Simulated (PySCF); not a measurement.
**Atomic charges against the basis set**

CH₇FSSi₂.
SMILES with atom numbers: `[F:1][SiH2:2][S:3][CH2:4][SiH3:5]` (hydrogens: H6, H7 on Si2; H8, H9 on C4; H10, H11, H12 on Si5)

PBE0 throughout (PySCF), one geometry, spherical d and f functions. Isolated species at its PBE0-D3(BJ)/def2-SVP geometry (one conformer only). Atoms taken as equivalent share a column and are averaged. The first 7 of 8 kinds of atom are listed.

Mulliken charges (e):

| basis | functions | F1 | Si2 | S3 | C4 | Si5 | H6/H7 | H8/H9 |
| --- | --- | --- | --- | --- | --- | --- | --- | --- |
| STO-3G | 44 | -0.243 | +0.587 | -0.056 | -0.382 | +0.535 | -0.120 | +0.076 |
| 6-31G | 71 | -0.456 | +0.852 | -0.079 | -0.904 | +0.573 | -0.108 | +0.256 |
| pcSseg-0 | 71 | -0.490 | +0.917 | -0.224 | -1.194 | +0.583 | -0.063 | +0.327 |
| 6-31G* | 96 | -0.401 | +0.707 | -0.119 | -0.747 | +0.391 | -0.074 | +0.244 |
| cc-pVDZ | 117 | -0.321 | +0.543 | -0.153 | -0.320 | +0.258 | -0.054 | +0.106 |
| def2-SVP | 117 | -0.349 | +0.667 | -0.237 | -0.395 | +0.396 | -0.074 | +0.124 |
| aug-cc-pVDZ | 190 | -0.640 | +0.393 | -0.131 | +0.099 | -0.433 | +0.242 | -0.256 |
| 6-311+G(2d,p) | 201 | -0.450 | +0.628 | -0.097 | -0.568 | +0.359 | -0.045 | +0.193 |
| def2-TZVP | 215 | -0.324 | +0.454 | -0.190 | -0.323 | +0.148 | -0.020 | +0.161 |
| cc-pVTZ | 260 | -0.294 | +0.466 | -0.166 | -0.287 | +0.174 | -0.037 | +0.124 |
| IGLO-III | 272 | -0.485 | +1.077 | -0.264 | -0.628 | +0.750 | -0.156 | +0.175 |

IAO charges (e):

```
        basis  functions      F1     Si2      S3      C4     Si5   H6/H7   H8/H9
       STO-3G         44  -0.363  +0.763  -0.072  -0.596  +0.631  -0.123  +0.128
        6-31G         71  -0.503  +0.815  -0.145  -0.600  +0.452  -0.083  +0.182
     pcSseg-0         71  -0.486  +0.816  -0.155  -0.615  +0.443  -0.085  +0.183
       6-31G*         96  -0.527  +0.960  -0.162  -0.613  +0.580  -0.127  +0.171
      cc-pVDZ        117  -0.526  +0.948  -0.159  -0.608  +0.574  -0.124  +0.170
     def2-SVP        117  -0.525  +0.962  -0.159  -0.608  +0.594  -0.131  +0.167
  aug-cc-pVDZ        190  -0.540  +0.956  -0.161  -0.612  +0.575  -0.122  +0.172
6-311+G(2d,p)        201  -0.545  +0.981  -0.159  -0.628  +0.608  -0.130  +0.174
    def2-TZVP        215  -0.546  +0.995  -0.159  -0.633  +0.617  -0.135  +0.173
      cc-pVTZ        260  -0.542  +0.983  -0.162  -0.628  +0.602  -0.131  +0.174
     IGLO-III        272  -0.546  +0.986  -0.155  -0.632  +0.616  -0.133  +0.173
```

Some averages cover members that differ in this geometry, most widely: H8/H9, Mulliken in aug-cc-pVDZ -0.314 to -0.199; H6/H7, Mulliken in aug-cc-pVDZ +0.197 to +0.288 e.

Q: Which scheme is steadiest as the basis changes?

A: Largest range over the bases for any column: IAO 0.23 e, Mulliken 1.29 e. IAO charges move least and Mulliken charges most, counted in e. Without the minimal STO-3G basis the ranges are IAO 0.18, Mulliken 1.29 e.

Q: How much do the charges still move between the two largest bases, cc-pVTZ and IGLO-III?

A: At most, over all atoms: Mulliken 0.611 e, IAO 0.014 e.

Q: What do the same runs give for the total energy, the frontier levels and the dipole moment?

A: 
| basis | energy (Eh) | HOMO (eV) | LUMO (eV) | μ (D) |
| --- | --- | --- | --- | --- |
| STO-3G | -1105.8357 | -3.29 | 6.17 | 0.77 |
| 6-31G | -1118.6736 | -7.25 | 0.10 | 1.60 |
| pcSseg-0 | -1117.3687 | -7.48 | 0.11 | 1.61 |
| 6-31G* | -1118.8138 | -7.13 | 0.03 | 1.09 |
| cc-pVDZ | -1118.8721 | -7.16 | 0.05 | 1.01 |
| def2-SVP | -1118.4589 | -7.21 | 0.09 | 1.01 |
| aug-cc-pVDZ | -1118.8923 | -7.25 | -0.53 | 1.11 |
| 6-311+G(2d,p) | -1118.9564 | -7.26 | -0.55 | 1.12 |
| def2-TZVP | -1118.9767 | -7.25 | -0.32 | 1.05 |
| cc-pVTZ | -1118.9758 | -7.24 | -0.24 | 1.02 |
| IGLO-III | -1118.9758 | -7.20 | -0.30 | 1.03 |

The dipole is fixed by the density alone, so its range of 0.84 D shows that the density itself changes with the basis, not only its division among atoms.

Time and hardware: 11 timed runs behind this (inputs of 12 atoms) took 3.6 to 38 s of wall time each (median 11 s), on one thread of Arm Neoverse V1. Among them: PBE0/STO-3G NMR shielding, 3.6 s; PBE0/6-31G NMR shielding, 7.1 s; PBE0/def2-SVP NMR shielding, 10 s; PBE0/aug-cc-pVDZ NMR shielding, 23 s; PBE0/def2-TZVP NMR shielding, 27 s; PBE0/cc-pVTZ NMR shielding, 38 s. The times give a sense of scale, and aren't a controlled comparison. The hosts were shared with other jobs.
